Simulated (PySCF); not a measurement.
Parent: `[cH:1]1[cH:2][cH:3][cH:4][cH+:5][cH:6][cH:7]1` (charge +1), [C7H7]+.

Computed, not measured: PBE0-D3(BJ)/def2-SVP geometry optimisation, gas phase (PySCF). One conformer each, not checked by frequencies here.

```json
{"coordinate of the parent": "C1–C2", "value": "1.397 Å"}
{"coordinate of the parent": "C2–C3", "value": "1.397 Å"}
{"coordinate of the parent": "C3–C4", "value": "1.397 Å"}
{"coordinate of the parent": "C4–C5", "value": "1.397 Å"}
{"coordinate of the parent": "C5–C6", "value": "1.397 Å"}
{"coordinate of the parent": "C6–C7", "value": "1.397 Å"}
{"coordinate of the parent": "C1–C7", "value": "1.397 Å"}
{"coordinate of the parent": "C2–C1–C7", "value": "128.6°"}
{"coordinate of the parent": "C1–C2–C3", "value": "128.6°"}
{"coordinate of the parent": "C2–C3–C4", "value": "128.6°"}
{"coordinate of the parent": "C3–C4–C5", "value": "128.6°"}
{"coordinate of the parent": "C4–C5–C6", "value": "128.6°"}
{"coordinate of the parent": "C5–C6–C7", "value": "128.6°"}
{"coordinate of the parent": "C1–C7–C6", "value": "128.6°"}
```

Question: How does the shared frame change in `[Cl:1][c:2]1[cH:3][cH:4][cH:5][cH+:6][cH:7][cH:8]1` (charge +1), [C7H6Cl]+? Atoms pair as C1 = C2, C2 = C3, C3 = C4, C4 = C5, C5 = C6, C6 = C7, C7 = C8 (parent first).

Answer: 
| parent | relative | value in the relative | change |
| --- | --- | --- | --- |
| C1–C2 | C2–C3 | 1.407 Å | +0.010 |
| C2–C3 | C3–C4 | 1.388 Å | -0.009 |
| C3–C4 | C4–C5 | 1.402 Å | +0.005 |
| C4–C5 | C5–C6 | 1.389 Å | -0.008 |
| C5–C6 | C6–C7 | 1.402 Å | +0.005 |
| C6–C7 | C7–C8 | 1.388 Å | -0.009 |
| C1–C7 | C2–C8 | 1.407 Å | +0.010 |
| C2–C1–C7 | C3–C2–C8 | 127.6° | -1.0 |
| C1–C2–C3 | C2–C3–C4 | 128.6° | 0.0 |
| C2–C3–C4 | C3–C4–C5 | 129.6° | +1.0 |
| C3–C4–C5 | C4–C5–C6 | 128.1° | -0.5 |
| C4–C5–C6 | C5–C6–C7 | 128.1° | -0.5 |
| C5–C6–C7 | C6–C7–C8 | 129.6° | +1.0 |
| C1–C7–C6 | C2–C8–C7 | 128.5° | -0.1 |

Of the parent's bonds, C1–C2, C2–C3, C6–C7 and C1–C7 change most and about equally (-0.009 to +0.010 Å). Bonds of the relative outside the shared frame: Cl1–C2 1.703 Å. Point group D7h → C2v.

Question: How does the shared frame change in `[F:1][c:2]1[cH:3][cH:4][cH:5][cH:6][cH:7][cH+:8]1` (charge +1), [C7H6F]+? Atoms pair as C1 = C2, C2 = C3, C3 = C4, C4 = C5, C5 = C6, C6 = C7, C7 = C8 (parent first).

Answer: 
| parent | relative | value in the relative | change |
| --- | --- | --- | --- |
| C1–C2 | C2–C3 | 1.400 Å | +0.003 |
| C2–C3 | C3–C4 | 1.387 Å | -0.010 |
| C3–C4 | C4–C5 | 1.404 Å | +0.007 |
| C4–C5 | C5–C6 | 1.389 Å | -0.008 |
| C5–C6 | C6–C7 | 1.404 Å | +0.007 |
| C6–C7 | C7–C8 | 1.387 Å | -0.010 |
| C1–C7 | C2–C8 | 1.400 Å | +0.003 |
| C2–C1–C7 | C3–C2–C8 | 129.4° | +0.8 |
| C1–C2–C3 | C2–C3–C4 | 127.8° | -0.8 |
| C2–C3–C4 | C3–C4–C5 | 129.1° | +0.5 |
| C3–C4–C5 | C4–C5–C6 | 128.4° | -0.2 |
| C4–C5–C6 | C5–C6–C7 | 128.4° | -0.2 |
| C5–C6–C7 | C6–C7–C8 | 129.1° | +0.5 |
| C1–C7–C6 | C2–C8–C7 | 127.8° | -0.8 |

Of the parent's bonds, C2–C3 and C6–C7 change most and about equally (-0.010 Å). Bonds of the relative outside the shared frame: F1–C2 1.305 Å. Point group D7h → C2v.

Question: How does the shared frame change in `[N:1]#[C:2][c:3]1[cH:4][cH:5][cH:6][cH:7][cH:8][cH+:9]1` (charge +1), [C8H6N]+? Atoms pair as C1 = C3, C2 = C4, C3 = C5, C4 = C6, C5 = C7, C6 = C8, C7 = C9 (parent first).

Answer: 
```csv
parent,relative,value in the relative,change
C1–C2,C3–C4,1.408 Å,+0.011
C2–C3,C4–C5,1.393 Å,-0.004
C3–C4,C5–C6,1.398 Å,+0.001
C4–C5,C6–C7,1.395 Å,-0.002
C5–C6,C7–C8,1.398 Å,+0.001
C6–C7,C8–C9,1.393 Å,-0.004
C1–C7,C3–C9,1.407 Å,+0.010
C2–C1–C7,C4–C3–C9,127.7°,-0.9
C1–C2–C3,C3–C4–C5,128.7°,+0.1
C2–C3–C4,C4–C5–C6,129.1°,+0.5
C3–C4–C5,C5–C6–C7,128.4°,-0.2
C4–C5–C6,C6–C7–C8,128.4°,-0.2
C5–C6–C7,C7–C8–C9,129.1°,+0.5
C1–C7–C6,C3–C9–C8,128.7°,+0.1
```

Of the parent's bonds, C1–C2 and C1–C7 change most and about equally (+0.010 to +0.011 Å). Bonds of the relative outside the shared frame: N1≡C2 1.159, C2–C3 1.434 Å. Point group D7h → C2v.

Time and hardware: 4 timed runs behind this (PBE0-D3(BJ)/def2-SVP geometry optimisation; inputs of 14 to 15 atoms) needed 20 to 42 s of wall time each, on one thread of various AMD EPYC, Arm Neoverse and Intel Xeon processors. The hosts were shared with other jobs.
